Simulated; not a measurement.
Pm2+, configuration [Xe] 4f5. Method: scalar-relativistic Kohn-Sham, PBE, spin-polarised, spherical densities, finite nucleus; open shells are filled with parallel spins first (spin-orbit coupling, left out, can overturn this in heavy ions); Fermi nuclear charge, rms radius 4.962 fm; computed with a radial shooting solver on a logarithmic mesh with Libxc functionals.

Unscreened Slater integrals over Kohn-Sham orbitals (eV). They are taken over the spin-up orbitals.

\begin{tabular}{lr}
integral & value \\ \hline
F0(4f,4f) & 25.211 \\
F2(4f,4f) & 11.565 \\
F4(4f,4f) & 7.1764 \\
F6(4f,4f) & 5.1407 \\
F0(4f,5p) & 17.212 \\
F2(4f,5p) & 6.3187 \\
G2(4f,5p) & 3.7198 \\
G4(4f,5p) & 2.7839 \\
F0(4f,5s) & 19.267 \\
G3(4f,5s) & 4.1343 \\
F0(4f,4d) & 29.391 \\
F2(4f,4d) & 13.675 \\
F4(4f,4d) & 8.6419 \\
G1(4f,4d) & 16.080 \\
G3(4f,4d) & 9.9983 \\
G5(4f,4d) & 7.0422 \\
F0(5p,5p) & 14.688 \\
F2(5p,5p) & 7.9139 \\
F0(5p,5s) & 15.727 \\
G1(5p,5s) & 10.505 \\
F0(5p,4d) & 18.415 \\
F2(5p,4d) & 5.1241 \\
G1(5p,4d) & 1.4310 \\
G3(5p,4d) & 1.3895 \\
F0(5s,5s) & 17.090 \\
F0(5s,4d) & 20.946 \\
G2(5s,4d) & 2.2439 \\
F0(4d,4d) & 35.591 \\
F2(4d,4d) & 18.099 \\
F4(4d,4d) & 12.100 \\
\end{tabular}

Derived for the open shells (J is the average intra-shell exchange parameter used in DFT+U). 4f: F4/F2 = 0.621, F6/F2 = 0.444, J = (286 F2 + 195 F4 + 250 F6)/6435 = 0.9312 eV.

The calculation behind this took 0.24 s on one thread of Arm Neoverse V2. The host was shared with other jobs.
